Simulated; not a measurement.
Hs3+, 105 electrons, occupied as [Hg] 5f14 6p5.75 6d4.25 7s1 (fractional occupations, a model configuration).

Calculated with a radial shooting solver on a logarithmic mesh with Libxc functionals: Dirac Kohn-Sham, BLYP, spin-unpolarised, spherical densities, point nucleus; open shells are shared between the two j in proportion to 2j + 1.

Energy parts (eV):
total: -1169112.41
kinetic: 1633143.84
electron-nucleus: -3202543.88
Hartree: 418121.35
exchange-correlation: -17833.72

Orbitals (lengths in bohr, moments of r in powers of bohr; r(max) is where P^2 peaks):
orbital     occ.  eigenvalue (eV)    r(max)   <1/r>
1s1/2          2        -174542.5  0.005743   173.9
2s1/2          2        -34867.32   0.03694   45.85
2p1/2          2        -33739.36   0.02477   45.51
2p3/2          4        -24870.37   0.03612   27.52
3s1/2          2        -9257.316    0.1059   16.13
3p1/2          2        -8755.839   0.09701   15.95
3p3/2          4        -6628.282    0.1191   11.16
3d3/2          4        -5908.592   0.09031   11.06
3d5/2          6        -5530.409   0.09580   10.30
4s1/2          2        -2605.584    0.2348   6.860
4p1/2          2        -2371.878    0.2298   6.717
4p3/2          4        -1774.816    0.2706   5.085
4d3/2          4        -1428.876    0.2567   4.916
4d5/2          6        -1329.308    0.2674   4.646
4f5/2          6        -874.1883    0.2199   4.427
4f7/2          8        -845.3636    0.2244   4.326
5s1/2          2        -670.0828    0.4707   3.145
5p1/2          2        -569.8315    0.4775   3.020
5p3/2          4        -404.2037    0.5558   2.387
5d3/2          4        -263.2825    0.5785   2.178
5d5/2          6        -239.5108    0.6014   2.066
6s1/2          2        -136.8945    0.9521   1.359
6p1/2    1.91667        -103.4113     1.011   1.238
5f5/2          6         -77.0106    0.6644   1.652
5f7/2          8         -72.5031    0.6781   1.607
6p3/2    3.83333         -72.1381     1.211  0.9715
6d3/2        1.7         -35.6476     1.487  0.7296
7s1/2          1         -33.6501     2.165  0.5406
6d5/2       2.55         -33.1262     1.569  0.6867
7p1/2          0         -25.8094     2.465  0.4659
7p3/2          0         -21.1750     2.964  0.3889

The highest occupied level is 6d5/2 at -33.126 eV. Summed over all electrons, <r^2> = 55.66 bohr^2, which gives a Langevin (diamagnetic) susceptibility term of -44.1 x 10^-6 cm^3/mol.

Run time: the run behind this took 0.33 s (wall time) on one thread of Arm Neoverse N1. The host was shared with other jobs, which can slow a run.
